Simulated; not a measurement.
`C[CH2][In]([NH2])[SH]` + H₂O → `C[CH2][In]([OH])[SH]` + NH₃  (formal hydrolysis of the In–N bond)

Calculated with an electronic-structure code (gas phase, PBE0-D4/def2-TZVP geometries, no zero-point term in ΔE). CCSD(T)/CBS is the MP2 limit (def2-TZVPP, def2-QZVPP) plus CCSD(T) − MP2 in def2-TZVPP, frozen cores. This one scheme is used for every species. def2 core potentials past Kr. For In outer-core shells are correlated without core-valence functions, which leaves a few kJ/mol of doubt a bond. Each species was taken in one conformer, which may not be the lowest.

`C[CH2][In]([NH2])[SH]`:

Cartesian coordinates in Å:
```
C 1.256 1.543 1.004
C 0.539 0.219 1.224
In -0.473 -0.505 -0.531
N -1.697 -2.103 -0.683
S -0.334 0.792 -2.550
H 0.567 2.334 0.700
H 2.020 1.468 0.225
H 1.757 1.880 1.918
H -0.214 0.300 2.013
H 1.235 -0.562 1.541
H -1.612 -2.858 -0.020
H -1.904 -2.476 -1.597
H -1.139 -0.030 -3.244
```

H₂O:

Z-matrix (Å, degrees):
```
O
H 1 0.960
H 1 0.960 2 105.1
```

`C[CH2][In]([OH])[SH]`:

Z-matrix (Å, degrees):
```
C
C 1 1.522
H 1 1.092 2 112.0
H 1 1.095 2 111.1 3 -119.9
H 1 1.092 2 112.0 3 120.3
In 2 2.153 1 113.8 3 -60.1
H 2 1.093 1 111.5 3 179.3
H 2 1.093 1 111.5 3 60.4
S 6 2.383 2 126.2 1 0.1
O 6 1.993 2 126.2 1 -179.9
H 9 1.344 6 91.6 2 180.0
H 10 0.960 6 113.9 2 -0.1
```

NH₃:

Cartesian coordinates in Å:
```
N 0.179 -0.108 0.189
H 0.657 0.202 -0.648
H -0.515 -0.786 -0.099
H -0.321 0.691 0.558
```

| species | CCSD(T)/CBS(def2) energy (Eh) |
| --- | --- |
| `C[CH2][In]([NH2])[SH]` | -723.25963 |
| H₂O | -76.37941 |
| `C[CH2][In]([OH])[SH]` | -743.13836 |
| NH₃ | -56.50880 |

Work out ΔE.

ΔE = (-743.13836) + (-56.50880) − (-723.25963) − (-76.37941) = -0.00812 Eh = -5.1 kcal/mol.

Largest T1 diagnostic among the species: 0.014.

In def2-TZVPP, CCSD(T) changes the Hartree–Fock value by +1.0 kcal/mol (the triples alone add −0.1 kcal/mol) and MP2 changes it by +1.2 kcal/mol. The D4 term adds +0.8 kcal/mol with B3LYP and +0.4 kcal/mol with PBE0; it sums over pairs of atoms, weighted by their polarisabilities, and B3LYP, whose exchange is more repulsive, gets the larger term.

B3LYP here is the variant with VWN-RPA as its local correlation; programs differ in this.

Wall times of runs on species here (3 to 13 atoms): PBE0-D4/def2-TZVPP single point (4 runs), 0.2 to 4.9 s each on 2 threads, plus one NVIDIA H100 GPU for 2 of the runs; CCSD(T)/def2-TZVPP single point (4 runs), 0.3 to 11 s each on 2 threads, plus one NVIDIA H100 GPU for 2 of the runs; CCSD(T)/def2-QZVPP single point (2 runs), 1.4 to 10 s each on 2 threads; PBE0-D4/def2-TZVP relaxation (4 runs), 0.8 to 78 s each on 2 threads, plus one NVIDIA H100 GPU for 2 of the runs. The processor was AMD EPYC 7R13 (where recorded). Some hosts and some GPUs were shared, so the times are rough. The program was a development build.
